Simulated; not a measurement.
Ra57+, configuration [Ar] 3d10 4s2 4p1 (the NIST ground configuration). All-electron calculation, scalar-relativistic Kohn-Sham, PBE, spin-unpolarised, spherical densities, point nucleus. Program: a radial shooting solver on a logarithmic mesh with Libxc functionals.

Unscreened Slater integrals over Kohn-Sham orbitals (hartree).

| integral | value |
|---|---|
| F0(4p,4p) | 2.8262 |
| F2(4p,4p) | 1.4605 |
| F0(4p,4s) | 2.8739 |
| G1(4p,4s) | 1.9241 |
| F0(4p,3d) | 3.5679 |
| F2(4p,3d) | 1.0589 |
| G1(4p,3d) | 0.34239 |
| G3(4p,3d) | 0.34956 |
| F0(4p,3p) | 3.5056 |
| F2(4p,3p) | 1.1289 |
| G0(4p,3p) | 0.30978 |
| G2(4p,3p) | 0.37162 |
| F0(4s,4s) | 2.9270 |
| F0(4s,3d) | 3.6536 |
| G2(4s,3d) | 0.36113 |
| F0(4s,3p) | 3.5882 |
| G1(4s,3p) | 0.37502 |
| F0(3d,3d) | 6.3716 |
| F2(3d,3d) | 3.2713 |
| F4(3d,3d) | 2.1107 |
| F0(3d,3p) | 5.9556 |
| F2(3d,3p) | 2.8638 |
| G1(3d,3p) | 3.1062 |
| G3(3d,3p) | 2.0631 |
| F0(3p,3p) | 5.7173 |
| F2(3p,3p) | 2.8541 |

Derived for the open shells (J is the average intra-shell exchange parameter used in DFT+U). 4p: J = F2/5 = 0.2921 hartree.

Time and hardware: the calculation behind this took 0.11 s of wall time on one thread (processor not recorded).
